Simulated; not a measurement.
**Nudged elastic band run: CH4BClFNO**

The input (input.yaml):

```yaml
crystal:
  periodic: [false, false, false]
  atoms:
    - { symbol: "N", position_ang: [-0.058217, -1.490906, -0.353352] }
    - { symbol: C, position_ang: [0.290882, -0.471085, 0.545304] }
    - { symbol: F, position_ang: [1.713182, -0.113159, 0.490776] }
    - { symbol: B, position_ang: [-0.349072, 0.926688, 0.181204] }
    - { symbol: O, position_ang: [-0.625899, 1.191676, -1.114383] }
    - { symbol: Cl, position_ang: [-0.622839, 2.157177, 1.438707] }
    - { symbol: H, position_ang: [0.468884, -2.348825, -0.190536] }
    - { symbol: H, position_ang: [0.071767, -1.199402, -1.322296] }
    - { symbol: H, position_ang: [0.13408, -0.801117, 1.583651] }
    - { symbol: H, position_ang: [-0.939668, 2.097752, -1.255973] }
basis:
  gaussian: { orbitals: cc-pVDZ }
hamiltonian:
  xc: r2scan
neb:
  order_check: false
  images: 5
  f_tol: 0.03
  max_iterations: 60
  final_atoms:
    - { symbol: "N", position_ang: [-0.00889477, -0.2499023, 0.72418622] }
    - { symbol: C, position_ang: [0.65628296, -0.99907433, -0.27564486] }
    - { symbol: F, position_ang: [-0.18134521, -1.2012978, -1.40458706] }
    - { symbol: B, position_ang: [-0.52600726, 1.04918787, 0.44942672] }
    - { symbol: O, position_ang: [-0.46125365, 1.62638377, -0.77953026] }
    - { symbol: Cl, position_ang: [-1.27315989, 1.97022443, 1.778522] }
    - { symbol: H, position_ang: [-0.32391564, -0.75534582, 1.54382765] }
    - { symbol: H, position_ang: [1.53456208, -0.45997508, -0.66982024] }
    - { symbol: H, position_ang: [0.95203072, -1.98946757, 0.09871783] }
    - { symbol: H, position_ang: [-0.28519933, 0.95806584, -1.46199599] }
  initial_path:
    images:
      - { positions_ang: [[-0.058217, -1.490906, -0.353352], [0.290882, -0.471085, 0.545304], [1.713182, -0.113159, 0.490776], [-0.349072, 0.926688, 0.181204], [-0.625899, 1.191676, -1.114383], [-0.622839, 2.157177, 1.438707], [0.468884, -2.348825, -0.190536], [0.071767, -1.199402, -1.322296], [0.13408, -0.801117, 1.583651], [-0.939668, 2.097752, -1.255973]] }
      - { positions_ang: [[-0.10103233, -1.54224176, -0.37974387], [0.31489013, -0.47199998, 0.45313974], [1.67176, -0.14703857, 0.24199185], [-0.38731335, 0.89608519, 0.14238661], [-0.68453063, 1.24407293, -1.16487404], [-0.83728069, 1.99778048, 1.47855074], [0.46342554, -2.3677532, -0.25049723], [0.0400218, -0.96483388, -0.7360396], [0.24970699, -0.76360969, 1.51851918], [-0.64654745, 2.06833748, -1.30033139]] }
      - { positions_ang: [[-0.14384766, -1.59357753, -0.40613574], [0.33889826, -0.47291496, 0.36097549], [1.63033801, -0.18091813, -0.00679229], [-0.42555469, 0.86548238, 0.10356921], [-0.74316226, 1.29646987, -1.21536508], [-1.05172238, 1.83838396, 1.51839448], [0.45796707, -2.3866814, -0.31045846], [0.0082766, -0.73026575, -0.1497832], [0.36533398, -0.72610238, 1.45338737], [-0.3534269, 2.03892295, -1.34468978]] }
      - { positions_ang: [[-0.186663, -1.64491329, -0.43252762], [0.36290638, -0.47382994, 0.26881123], [1.58891601, -0.2147977, -0.25557644], [-0.46379604, 0.83487957, 0.06475182], [-0.8017939, 1.3488668, -1.26585611], [-1.26616408, 1.67898744, 1.55823822], [0.45250861, -2.40560961, -0.37041968], [-0.02346861, -0.49569763, 0.4364732], [0.48096096, -0.68859507, 1.38825555], [-0.06030635, 2.00950843, -1.38904817]] }
      - { positions_ang: [[-0.12740692, -1.17990963, -0.04695634], [0.46069858, -0.64891141, 0.08732587], [0.99882894, -0.54363106, -0.63857998], [-0.48453311, 0.90631567, 0.19297678], [-0.68828048, 1.44137246, -1.1037475], [-1.26849602, 1.77606644, 1.63166615], [0.19370052, -1.85552168, 0.26766276], [0.49587496, -0.48379011, 0.06770872], [0.63798422, -1.12221924, 0.95840964], [-0.13527068, 1.65902756, -1.41336411]] }
      - { positions_ang: [[-0.06815084, -0.71490597, 0.33861494], [0.55849077, -0.82399287, -0.0941595], [0.40874186, -0.87246443, -1.02158352], [-0.50527018, 0.97775177, 0.32120175], [-0.57476707, 1.53387811, -0.94163888], [-1.27082796, 1.87314543, 1.70509408], [-0.06510756, -1.30543375, 0.9057452], [1.01521852, -0.4718826, -0.30105576], [0.79500747, -1.5558434, 0.52856373], [-0.21023501, 1.3085467, -1.43768005]] }
      - { positions_ang: [[-0.00889477, -0.2499023, 0.72418622], [0.65628296, -0.99907433, -0.27564486], [-0.18134521, -1.2012978, -1.40458706], [-0.52600726, 1.04918787, 0.44942672], [-0.46125365, 1.62638377, -0.77953026], [-1.27315989, 1.97022443, 1.778522], [-0.32391564, -0.75534582, 1.54382765], [1.53456208, -0.45997508, -0.66982024], [0.95203072, -1.98946757, 0.09871783], [-0.28519933, 0.95806584, -1.46199599]] }
```

Run as:

```bash
$ dft run input.yaml --threads 2 --pin off --max-ram 3072MiB --backend cpu --events-out ev --progress --plain --runs-dir out
```

Output, in part (warnings, iteration lines):

```
NEB end point (image 0): max|allowed force component| = 1.280e-2 eV/Å (the criterion of neb.relax_end_points is 1.000e-2)
NEB end point (image 6): max|allowed force component| = 8.532e-3 eV/Å (the criterion of neb.relax_end_points is 1.000e-2)
NEB iter   1: max|band force component| = 2.184e3 eV/Å  barrier→ = 314.7315 eV  barrier← = 315.6988 eV  Δτ_max = 0.1977 Å  (235 SCF iters)
NEB iter   2: max|band force component| = 1.088e3 eV/Å  barrier→ = 195.3953 eV  barrier← = 196.3627 eV  Δτ_max = 0.2000 Å  (191 SCF iters)
NEB iter   3: max|band force component| = 3.689e2 eV/Å  barrier→ = 116.9535 eV  barrier← = 117.9209 eV  Δτ_max = 0.2000 Å  (167 SCF iters)
NEB iter   4: max|band force component| = 2.778e2 eV/Å  barrier→ = 84.3611 eV  barrier← = 85.3284 eV  Δτ_max = 0.2000 Å  (184 SCF iters)
NEB iter   5: max|band force component| = 1.575e2 eV/Å  barrier→ = 46.9806 eV  barrier← = 47.9479 eV  Δτ_max = 0.2000 Å  (178 SCF iters)
NEB iter   6: max|band force component| = 8.883e1 eV/Å  barrier→ = 27.6030 eV  barrier← = 28.5703 eV  Δτ_max = 0.1982 Å  (178 SCF iters)
NEB iter   7: max|band force component| = 3.905e1 eV/Å  barrier→ = 17.0806 eV  barrier← = 18.0480 eV  Δτ_max = 0.2000 Å  (173 SCF iters)
NEB iter   8: max|band force component| = 2.399e1 eV/Å  barrier→ = 10.5051 eV  barrier← = 11.4724 eV  Δτ_max = 0.1928 Å  (177 SCF iters)
NEB iter   9: max|band force component| = 1.682e1 eV/Å  barrier→ = 8.8905 eV  barrier← = 9.8578 eV  Δτ_max = 0.1007 Å  (174 SCF iters)
NEB iter  10: max|band force component| = 1.001e1 eV/Å  barrier→ = 6.3115 eV  barrier← = 7.2789 eV  Δτ_max = 0.0999 Å  (167 SCF iters)
NEB iter  11: max|band force component| = 7.072e0 eV/Å  barrier→ = 4.8091 eV  barrier← = 5.7765 eV  Δτ_max = 0.1010 Å  (168 SCF iters)
NEB iter  12: max|band force component| = 3.969e0 eV/Å  barrier→ = 3.5320 eV  barrier← = 4.4993 eV  Δτ_max = 0.1985 Å  (168 SCF iters)
NEB iter  13: max|band force component| = 3.009e0 eV/Å  barrier→ = 2.9435 eV  barrier← = 3.9108 eV  Δτ_max = 0.1959 Å  (173 SCF iters)
NEB iter  14: max|band force component| = 3.176e0 eV/Å  barrier→ = 2.9774 eV  barrier← = 3.9447 eV  Δτ_max = 0.2000 Å  (165 SCF iters)
NEB iter  15: max|band force component| = 1.577e0 eV/Å  barrier→ = 3.6170 eV  barrier← = 4.5843 eV  Δτ_max = 0.2000 Å  (166 SCF iters)
NEB iter  16: max|band force component| = 2.744e0 eV/Å  barrier→ = 4.0414 eV  barrier← = 5.0087 eV  Δτ_max = 0.1029 Å  (164 SCF iters)
NEB iter  17: max|band force component| = 2.968e0 eV/Å  barrier→ = 3.6479 eV  barrier← = 4.6152 eV  Δτ_max = 0.1022 Å  (162 SCF iters)
NEB iter  18: max|band force component| = 2.715e0 eV/Å  barrier→ = 3.1426 eV  barrier← = 4.1100 eV  Δτ_max = 0.1004 Å  (160 SCF iters)
NEB iter  19: max|band force component| = 2.695e0 eV/Å  barrier→ = 2.8467 eV  barrier← = 3.8140 eV  Δτ_max = 0.1006 Å  (154 SCF iters)
NEB iter  20: max|band force component| = 2.229e0 eV/Å  barrier→ = 2.3888 eV  barrier← = 3.3561 eV  Δτ_max = 0.2000 Å  (158 SCF iters)
NEB iter  21: max|band force component| = 2.103e0 eV/Å  barrier→ = 1.8682 eV  barrier← = 2.8355 eV  Δτ_max = 0.1996 Å  (168 SCF iters)
NEB iter  22: max|band force component| = 3.328e0 eV/Å  barrier→ = 1.9252 eV  barrier← = 2.8925 eV  Δτ_max = 0.0976 Å  (164 SCF iters)
NEB iter  23: max|band force component| = 1.121e0 eV/Å  barrier→ = 1.4507 eV  barrier← = 2.4181 eV  Δτ_max = 0.2000 Å  (153 SCF iters)
NEB iter  24: max|band force component| = 1.575e0 eV/Å  barrier→ = 1.8006 eV  barrier← = 2.7679 eV  Δτ_max = 0.0995 Å  (158 SCF iters)
NEB iter  25: max|band force component| = 1.247e0 eV/Å  barrier→ = 1.9604 eV  barrier← = 2.9277 eV  Δτ_max = 0.1031 Å  (156 SCF iters)
NEB iter  26: max|band force component| = 5.767e0 eV/Å  barrier→ = 1.9384 eV  barrier← = 2.9057 eV  Δτ_max = 0.0501 Å  (161 SCF iters)
NEB iter  27: max|band force component| = 1.479e0 eV/Å  barrier→ = 2.0335 eV  barrier← = 3.0008 eV  Δτ_max = 0.1002 Å  (158 SCF iters)
NEB iter  28: max|band force component| = 1.980e0 eV/Å  barrier→ = 2.2814 eV  barrier← = 3.2488 eV  CI = image 5  Δτ_max = 0.2000 Å  (153 SCF iters)
NEB iter  29: max|band force component| = 1.715e0 eV/Å  barrier→ = 2.6071 eV  barrier← = 3.5744 eV  CI = image 5  Δτ_max = 0.2000 Å  (167 SCF iters)
NEB iter  30: max|band force component| = 2.043e0 eV/Å  barrier→ = 3.4730 eV  barrier← = 4.4403 eV  CI = image 5  Δτ_max = 0.1999 Å  (166 SCF iters)
NEB iter  31: max|band force component| = 3.455e0 eV/Å  barrier→ = 3.9032 eV  barrier← = 4.8706 eV  CI = image 5  Δτ_max = 0.1001 Å  (182 SCF iters)
NEB iter  32: max|band force component| = 2.555e0 eV/Å  barrier→ = 3.5127 eV  barrier← = 4.4801 eV  CI = image 5  Δτ_max = 0.1977 Å  (156 SCF iters)
NEB iter  33: max|band force component| = 2.267e0 eV/Å  barrier→ = 2.9916 eV  barrier← = 3.9590 eV  CI = image 5  Δτ_max = 0.1998 Å  (151 SCF iters)
NEB iter  34: max|band force component| = 2.036e0 eV/Å  barrier→ = 2.6404 eV  barrier← = 3.6078 eV  CI = image 5  Δτ_max = 0.2000 Å  (160 SCF iters)
NEB iter  35: max|band force component| = 3.147e0 eV/Å  barrier→ = 3.5270 eV  barrier← = 4.4943 eV  CI = image 2  Δτ_max = 0.2000 Å  (168 SCF iters)
NEB iter  36: max|band force component| = 3.348e0 eV/Å  barrier→ = 2.5870 eV  barrier← = 3.5543 eV  CI = image 2  Δτ_max = 0.2000 Å  (162 SCF iters)
NEB iter  37: max|band force component| = 3.045e0 eV/Å  barrier→ = 1.7966 eV  barrier← = 2.7639 eV  CI = image 2  Δτ_max = 0.2000 Å  (163 SCF iters)
NEB iter  38: max|band force component| = 2.262e0 eV/Å  barrier→ = 1.2121 eV  barrier← = 2.1795 eV  CI = image 5  Δτ_max = 0.2000 Å  (160 SCF iters)
NEB iter  39: max|band force component| = 2.872e0 eV/Å  barrier→ = 2.6681 eV  barrier← = 3.6354 eV  CI = image 2  Δτ_max = 0.2000 Å  (162 SCF iters)
NEB iter  40: max|band force component| = 2.089e0 eV/Å  barrier→ = 1.2276 eV  barrier← = 2.1950 eV  CI = image 2  Δτ_max = 0.1985 Å  (161 SCF iters)
NEB iter  41: max|band force component| = 2.987e0 eV/Å  barrier→ = 1.9410 eV  barrier← = 2.9083 eV  CI = image 2  Δτ_max = 0.2000 Å  (160 SCF iters)
NEB iter  42: max|band force component| = 1.777e0 eV/Å  barrier→ = 1.0239 eV  barrier← = 1.9912 eV  CI = image 5  Δτ_max = 0.1006 Å  (155 SCF iters)
NEB iter  43: max|band force component| = 2.850e0 eV/Å  barrier→ = 1.6562 eV  barrier← = 2.6235 eV  CI = image 2  Δτ_max = 0.1011 Å  (158 SCF iters)
NEB iter  44: max|band force component| = 2.508e0 eV/Å  barrier→ = 1.1446 eV  barrier← = 2.1120 eV  CI = image 2  Δτ_max = 0.1967 Å  (153 SCF iters)
NEB iter  45: max|band force component| = 2.841e0 eV/Å  barrier→ = 1.6880 eV  barrier← = 2.6553 eV  CI = image 2  Δτ_max = 0.2000 Å  (166 SCF iters)
NEB iter  46: max|band force component| = 2.558e0 eV/Å  barrier→ = 1.0162 eV  barrier← = 1.9836 eV  CI = image 5  Δτ_max = 0.2000 Å  (166 SCF iters)
NEB iter  47: max|band force component| = 3.972e0 eV/Å  barrier→ = 2.7515 eV  barrier← = 3.7188 eV  CI = image 2  Δτ_max = 0.2000 Å  (167 SCF iters)
NEB iter  48: max|band force component| = 2.517e0 eV/Å  barrier→ = 1.2371 eV  barrier← = 2.2044 eV  CI = image 2  Δτ_max = 0.1970 Å  (169 SCF iters)
NEB iter  49: max|band force component| = 2.816e0 eV/Å  barrier→ = 1.6037 eV  barrier← = 2.5710 eV  CI = image 2  Δτ_max = 0.2000 Å  (157 SCF iters)
NEB iter  50: max|band force component| = 2.109e0 eV/Å  barrier→ = 1.0043 eV  barrier← = 1.9717 eV  CI = image 3  Δτ_max = 0.2000 Å  (165 SCF iters)
NEB iter  51: max|band force component| = 3.232e0 eV/Å  barrier→ = 2.1784 eV  barrier← = 3.1457 eV  CI = image 2  Δτ_max = 0.2000 Å  (168 SCF iters)
NEB iter  52: max|band force component| = 1.933e0 eV/Å  barrier→ = 1.0037 eV  barrier← = 1.9710 eV  CI = image 3  Δτ_max = 0.2000 Å  (170 SCF iters)
NEB iter  53: max|band force component| = 3.102e0 eV/Å  barrier→ = 2.3109 eV  barrier← = 3.2783 eV  CI = image 2  Δτ_max = 0.2000 Å  (169 SCF iters)
NEB iter  54: max|band force component| = 2.091e0 eV/Å  barrier→ = 1.0263 eV  barrier← = 1.9937 eV  CI = image 2  Δτ_max = 0.2000 Å  (172 SCF iters)
NEB iter  55: max|band force component| = 2.395e0 eV/Å  barrier→ = 1.0124 eV  barrier← = 1.9797 eV  CI = image 3  Δτ_max = 0.1976 Å  (161 SCF iters)
NEB iter  56: max|band force component| = 3.868e0 eV/Å  barrier→ = 2.2194 eV  barrier← = 3.1868 eV  CI = image 2  Δτ_max = 0.1975 Å  (159 SCF iters)
NEB iter  57: max|band force component| = 2.576e0 eV/Å  barrier→ = 1.0038 eV  barrier← = 1.9711 eV  CI = image 3  Δτ_max = 0.2000 Å  (159 SCF iters)
NEB iter  58: max|band force component| = 3.446e0 eV/Å  barrier→ = 2.2966 eV  barrier← = 3.2639 eV  CI = image 2  Δτ_max = 0.1989 Å  (168 SCF iters)
NEB iter  59: max|band force component| = 2.399e0 eV/Å  barrier→ = 1.0023 eV  barrier← = 1.9696 eV  CI = image 3  Δτ_max = 0.2000 Å  (171 SCF iters)
NEB iter  60: max|band force component| = 3.518e0 eV/Å  barrier→ = 2.4083 eV  barrier← = 3.3757 eV  CI = image 2  Δτ_max = 0.1982 Å  (168 SCF iters)
Error: NEB band did not converge after 60 iterations: max|band force component| = 3.52e0 eV/Å (threshold 3.0e-2); raise `neb.max_iterations` in a new run, which can start from the last band evaluated (`neb.initial_path`, with `crystal.atoms` and `neb.final_atoms` set to its first and last images), …
```

The run ended unconverged. The band didn't meet its force threshold, so its energies are provisional: the largest band force was still 3.52 eV/Å, and over the last iterations the top moved between 1.00 and 2.41 eV. Neighbouring images lie up to 3.5 Å apart, so the band is torn or far too coarse. The orbitals stay closed-shell, which can raise the energy where a bond breaks towards radicals; this wasn't checked here.

Final band (atoms are numbered from 1 in the order of the input):

```json
{"image": "0", "path coordinate (Å)": "0.00", "energy (eV)": "0.00", "N1–H8 (Å)": "1.02", "C2–B4 (Å)": "1.58", "N1–B4 (Å)": "2.49"}
{"image": "1", "path coordinate (Å)": "2.51", "energy (eV)": "0.08", "N1–H8 (Å)": "1.02", "C2–B4 (Å)": "1.59", "N1–B4 (Å)": "2.50"}
{"image": "2", "path coordinate (Å)": "5.02", "energy (eV)": "2.41", "N1–H8 (Å)": "1.18", "C2–B4 (Å)": "1.84", "N1–B4 (Å)": "2.65"}
{"image": "3", "path coordinate (Å)": "7.87", "energy (eV)": "1.01", "N1–H8 (Å)": "3.74", "C2–B4 (Å)": "3.65", "N1–B4 (Å)": "4.12"}
{"image": "4", "path coordinate (Å)": "11.39", "energy (eV)": "0.75", "N1–H8 (Å)": "3.55", "C2–B4 (Å)": "4.49", "N1–B4 (Å)": "3.56"}
{"image": "5", "path coordinate (Å)": "14.90", "energy (eV)": "0.97", "N1–H8 (Å)": "3.18", "C2–B4 (Å)": "3.51", "N1–B4 (Å)": "3.31"}
{"image": "6", "path coordinate (Å)": "18.41", "energy (eV)": "-0.97", "N1–H8 (Å)": "2.09", "C2–B4 (Å)": "2.47", "N1–B4 (Å)": "1.42"}
```

Run time: 8.8 min on 2 threads of Intel(R) Xeon(R) 6975P-C (Granite Rapids), with other jobs on the host, peak memory 0.2 GiB.
